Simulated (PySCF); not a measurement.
CH$_{4}$BCl$_{2}$N, singlet, geometry from GFN2-xTB; PBE0/6-31G, ddCOSMO(acetonitrile) in PySCF.

PySCF was given this input:
```python
from pyscf import gto, scf, dft, solvent

mol = gto.Mole()
mol.atom = '''
    B    -0.107186   -0.030647    0.142155
    Cl   -0.879368   -0.229887    1.691069
    Cl    1.534897    0.524936    0.060281
    N    -0.822071   -0.321154   -1.006515
    C    -0.380255   -0.227353   -2.384603
    H    -1.776261   -0.642542   -0.923536
    H    -1.008281    0.475069   -2.934965
    H    -0.436397   -1.205024   -2.865975
    H     0.648907    0.122082   -2.406035
'''
mol.basis = '6-31g'
mol.charge = 0
mol.spin = 0
mol.verbose = 4
mol.build()

mf = dft.RKS(mol)
mf.xc = 'pbe0'
mf = mf.ddCOSMO()
mf.with_solvent.eps = 35.688
mf.kernel()
```

It wrote (shortened):

```
PySCF version 2.14.0

[INPUT] verbose = 4
[INPUT] num. atoms = 9
[INPUT] num. electrons = 56
[INPUT] charge = 0
[INPUT] spin (= nelec alpha-beta = 2S) = 0
[INPUT] symmetry False subgroup None
[INPUT] Mole.unit = angstrom
[INPUT] Symbol           X                Y                Z      unit          X                Y                Z       unit  Magmom
[INPUT]  1 B     -0.107186000000  -0.030647000000   0.142155000000 AA   -0.202552184388  -0.057914436540   0.268634017238 Bohr   0.0
[INPUT]  2 Cl    -0.879368000000  -0.229887000000   1.691069000000 AA   -1.661764682707  -0.434423469598   3.195657267742 Bohr   0.0
[INPUT]  3 Cl     1.534897000000   0.524936000000   0.060281000000 AA    2.900534959417   0.991985272925   0.113914580515 Bohr   0.0
[INPUT]  4 N     -0.822071000000  -0.321154000000  -1.006515000000 AA   -1.553489044947  -0.606893103809  -1.902037690267 Bohr   0.0
[INPUT]  5 C     -0.380255000000  -0.227353000000  -2.384603000000 AA   -0.718577807496  -0.429634903598  -4.506246585816 Bohr   0.0
[INPUT]  6 H     -1.776261000000  -0.642542000000  -0.923536000000 AA   -3.356646815746  -1.214228403530  -1.745230106176 Bohr   0.0
[INPUT]  7 H     -1.008281000000   0.475069000000  -2.934965000000 AA   -1.905374946603   0.897750300271  -5.546280035184 Bohr   0.0
[INPUT]  8 H     -0.436397000000  -1.205024000000  -2.865975000000 AA   -0.824670811582  -2.277165333528  -5.415907829850 Bohr   0.0
[INPUT]  9 H      0.648907000000   0.122082000000  -2.406035000000 AA    1.226256510313   0.230701544739  -4.546747196118 Bohr   0.0

nuclear repulsion = 258.213000215769
number of shells = 37
number of NR pGTOs = 174
number of NR cGTOs = 61
basis = 6-31g
ecp = {}

******** <class 'pyscf.solvent._attach_solvent.ddCOSMORKS'> ********
method = ddCOSMORKS
initial guess = minao
damping factor = 0
level_shift factor = 0
DIIS = <class 'pyscf.scf.diis.CDIIS'>
diis_start_cycle = 1
diis_space = 8
diis_damp = 0
SCF conv_tol = 1e-09
SCF conv_tol_grad = None
SCF max_cycles = 50
direct_scf = True
direct_scf_tol = 1e-13
XC library pyscf.dft.libxc version 7.1.2
    S. Lehtola, C. Steigemann, M. J. T. Oliveira, and M. A. L. Marques,  SoftwareX 7, 1–5 (2018)
XC functionals = pbe0
    C. Adamo and V. Barone,  J. Chem. Phys. 110, 6158 (1999)
    M. Ernzerhof and G. E. Scuseria,  J. Chem. Phys. 110, 5029 (1999)
radial grids:
    Treutler-Ahlrichs [JCP 102, 346 (1995); DOI:10.1063/1.469408] (M4) radial grids

becke partition: Becke, JCP 88, 2547 (1988); DOI:10.1063/1.454033
pruning grids: <function nwchem_prune>
grids dens level: 3
symmetrized grids: False
atomic radii adjust function: <function treutler_atomic_radii_adjust>
small_rho_cutoff = 0
******** <class 'pyscf.solvent.ddcosmo.ddCOSMO'> ********
lebedev_order = 17 (110 grids per sphere)
lmax = 6
eta = 0.1
eps = 35.688
frozen = False
equilibrium_solvation = False
radial grids:
    Treutler-Ahlrichs [JCP 102, 346 (1995); DOI:10.1063/1.469408] (M4) radial grids

becke partition: Becke, JCP 88, 2547 (1988); DOI:10.1063/1.454033
pruning grids: <function nwchem_prune>
grids dens level: 3
symmetrized grids: False
atomic radii adjust function: <function treutler_atomic_radii_adjust>
Set gradient conv threshold to 3.16228e-05
Initial guess from minao.
tot grids = 119064
tot grids = 119058
ddCOSMO E_diel = -0.000131500036585968
Solvent Energy = -0.000131500036585968
init E= -1040.70877320015
  HOMO = -0.293616935719581  LUMO = -0.00925921325400525  gap/eV = 7.73777
ddCOSMO E_diel = -0.00750087446939013
Solvent Energy = -0.00750087446939013
cycle= 1 E= -1040.06355973088  delta_E= 0.645  |g|= 0.33  |ddm|= 2.97
  HOMO = -0.255421431632879  LUMO = 0.0146254892464113  gap/eV = 7.34835
ddCOSMO E_diel = -0.00725532783580069
Solvent Energy = -0.00725532783580069
cycle= 2 E= -1040.05724732239  delta_E= 0.00631  |g|= 0.388  |ddm|= 0.868
  HOMO = -0.286603980863223  LUMO = 0.0216123069485299  gap/eV = 8.38699
ddCOSMO E_diel = -0.00568583479403188
Solvent Energy = -0.00568583479403188
cycle= 3 E= -1040.0947747819  delta_E= -0.0375  |g|= 0.0567  |ddm|= 0.403
  HOMO = -0.281641461632487  LUMO = 0.0221357885678486  gap/eV = 8.26620
ddCOSMO E_diel = -0.00631856291130228
Solvent Energy = -0.00631856291130228
cycle= 4 E= -1040.09551723268  delta_E= -0.000742  |g|= 0.0185  |ddm|= 0.0795
  HOMO = -0.283778762846242  LUMO = 0.0200820533567507  gap/eV = 8.26847
ddCOSMO E_diel = -0.00624329919760795
Solvent Energy = -0.00624329919760795
cycle= 5 E= -1040.09559772371  delta_E= -8.05e-05  |g|= 0.00324  |ddm|= 0.021
  HOMO = -0.283323340285649  LUMO = 0.0209226827244808  gap/eV = 8.27896
ddCOSMO E_diel = -0.00623526365432408
Solvent Energy = -0.00623526365432408
cycle= 6 E= -1040.09560114301  delta_E= -3.42e-06  |g|= 0.000463  |ddm|= 0.00576
  HOMO = -0.283381424125726  LUMO = 0.020867700379027  gap/eV = 8.27904
ddCOSMO E_diel = -0.00623540581903851
Solvent Energy = -0.00623540581903851
cycle= 7 E= -1040.09560119155  delta_E= -4.85e-08  |g|= 0.00016  |ddm|= 0.00065
  HOMO = -0.283394623074443  LUMO = 0.0208551274508726  gap/eV = 8.27906
ddCOSMO E_diel = -0.00623476978831967
Solvent Energy = -0.00623476978831967
cycle= 8 E= -1040.09560119863  delta_E= -7.07e-09  |g|= 2.17e-05  |ddm|= 0.000191
  HOMO = -0.283392600887274  LUMO = 0.0208579979597867  gap/eV = 8.27908
ddCOSMO E_diel = -0.00623492437861619
Solvent Energy = -0.00623492437861619
cycle= 9 E= -1040.09560119876  delta_E= -1.35e-10  |g|= 2.47e-06  |ddm|= 2.9e-05
  HOMO = -0.283393018529335  LUMO = 0.0208580179910924  gap/eV = 8.27909
ddCOSMO E_diel = -0.00623490485735046
Solvent Energy = -0.00623490485735046
Extra cycle  E= -1040.09560119876  delta_E= 5.23e-12  |g|= 2.83e-06  |ddm|= 5.65e-06
converged SCF energy = -1040.09560119876
```
